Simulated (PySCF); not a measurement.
**What settings do to a single point of Sm(C4H4)**

The sound run of Sm(C4H4) (singlet in the valence; each metal's 4f electrons, 6 of them, lie in its core potential, out of spins and levels) uses PySCF 2.14.0, RKS PBE, Sm lcecp-0-SVP with ECP52, C def2-SVP, H def2-SVP; non-relativistic Hamiltonian with scalar-relativistic core potentials where named; density fitting; no spin-orbit coupling, grid (50, 194), threshold 1e-8 Eh and 55 cycles, at the relaxed geometry:

```xyz
9

Sm    0.0485    0.0901   -0.6339
C     1.0390   -0.0432    1.6705
C    -0.0312    1.0263    1.6955
C    -1.0349   -0.0360    1.8179
C    -0.0197   -1.0503    1.7959
H     2.0717   -0.0212    2.0537
H    -0.0015    2.0500    2.1012
H    -2.1384   -0.0484    1.8351
H    -0.0315   -2.1542    1.7806
```

There Sm1 has a Mulliken charge of 0.47 e and the dipole about the centre of mass is 7.85 D. Each run below changes one thing and starts from free metal ions and neutral atoms unless it says otherwise; with 55 cycles, smearing, a level shift and second-order steps follow where DIIS fails, and their cycles count. Energy shifts count from the sound run. On f atoms grids over 110 angular points are at least (60, 302).

| change | outcome | cycles | energy shift (eV) | largest force component (eV/Å) | charge on Sm1 (e) | dipole about the centre of mass (D) |
| --- | --- | --- | --- | --- | --- | --- |
| start from the bare core Hamiltonian, limit 75 cycles | converged | 17 | 0.0000 | 0.01 | 0.47 | 7.85 |
| all coordinates × 1.05 | converged | 16 | 0.62 | 1.70 | 0.50 | 8.20 |
| grid (30, 86) | converged | 16 | -0.0150 | 0.06 | 0.47 | 7.83 |
| H8 put 0.8 Å from Sm1, limit 82 cycles | converged | 21 | 34.95 | 99.98 | 0.79 | 7.02 |

**Question.** How does the run with this change end: threshold 0.0001?

**Answer.** outcome converged, cycles 12, energy shift (eV) 0.0013, largest force component (eV/Å) 0.05, charge on Sm1 (e) 0.46, dipole about the centre of mass (D) 7.72.

Unsound on purpose, so not properties of the compound: H8 put 0.8 Å from Sm1, limit 82 cycles.

Forces carry noise of the integration grid, about 0.01 to 0.03 eV/Å.

The gap of the closed shell is small, and it wasn't tested for a lower spin-broken solution at this geometry. An lcecp potential fixes the number of 4f electrons, so in runs with it no electron can move into or out of that shell.

Cost: 7 timed runs behind this (inputs of 9 atoms) took 6.4 to 60 s of wall time each (median 8.7 s), on 2 threads of Arm Neoverse V1. The hosts were shared with other jobs.
